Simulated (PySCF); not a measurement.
A PySCF script (with the pyscf-properties extension) for the NMR shieldings of SMILES N#[C][Ge@H]([N](C)C=O)[O][GeH3], C₃H₈Ge₂N₂O₂, on a GFN2-xTB geometry:

```python
import basis_set_exchange as bse
import numpy as np
from pyscf import gto, dft
from pyscf.prop import nmr

atoms = """
C    -2.206370    0.895796    0.002166
N    -1.098539   -0.029679    0.067156
C    -0.713284   -0.617231    1.188637
O     0.242309   -1.383182    1.179731
Ge    0.152354   -0.523367   -1.286624
C    -0.445149    0.554754   -2.779019
N    -0.815490    1.181934   -3.660359
O     1.709680    0.066537   -0.899014
Ge    2.756436   -0.268646    0.524159
H    -2.152004    1.624346    0.812854
H    -2.161722    1.420726   -0.951463
H    -3.157592    0.362055    0.064546
H    -1.275497   -0.386421    2.106666
H     0.079145   -1.993150   -1.599262
H     2.812969   -1.735707    0.763362
H     2.223337    0.538782    1.666180
H     4.042419    0.304482   -0.001285
"""
names = dict.fromkeys(["C", "N", "O", "Ge", "H"], "pcSseg-1")
basis = {el: gto.basis.parse(bse.get_basis(n, elements=[el], fmt="nwchem")) for el, n in names.items()}
mol = gto.M(atom=atoms, basis=basis, charge=0, verbose=0)
mf = dft.RKS(mol, xc="PBE0")
mf.grids.level = 2
mf.grids.alignment = dft.numint.BLKSIZE   # the property module wants whole blocks of grid points
mf.conv_tol = 1e-9
mf.kernel()

calc = nmr.RKS(mf)   # GIAO
C = mf.mo_coeff
Co = C[:, mf.mo_occ > 0]
resp = mf.gen_response(singlet=True, hermi=2)
def vind(x):   # induced exchange potential for any number of trial vectors
    d = np.einsum("pi,xij,qj->xpq", C, 2 * x.reshape(-1, C.shape[1], Co.shape[1]), Co, optimize=True)
    return np.einsum("xpq,pi,qj->xij", resp(d - d.transpose(0, 2, 1)), C, Co, optimize=True).ravel()
mo1, _ = nmr.rhf.solve_mo1(calc, with_cphf=vind)
sigma = calc.kernel(mo1)
for i, s in enumerate(sigma):   # ppm
    print("%2d %-2s %9.2f" % (i, mol.atom_pure_symbol(i), np.trace(s) / 3))
```

Q: What are the results?

A: 
```
 0 C     156.62
 1 N     114.76
 2 C      10.44
 3 O     -73.50
 4 Ge   1403.61
 5 C      64.71
 6 N     -90.31
 7 O     319.96
 8 Ge   1383.41
 9 H      28.43
10 H      28.17
11 H      28.61
12 H      23.25
13 H      25.74
14 H      26.42
15 H      26.92
16 H      26.67
```

These numbers come from an equivalent density-fitted implementation of the same equations, which agrees with the script to about 0.01 ppm for H and up to a few tenths of a ppm for heavy atoms, so last digits may differ.

Relativistic effects, spin–orbit coupling among them, are left out; they matter for Ge and for the light atoms bonded to it.

Size and cost of the density-fitted run: 241 basis functions, 3.8 min wall time (3.1 min CPU) on 1 thread of an AMD EPYC, shared host; peak memory 1.2 GiB.
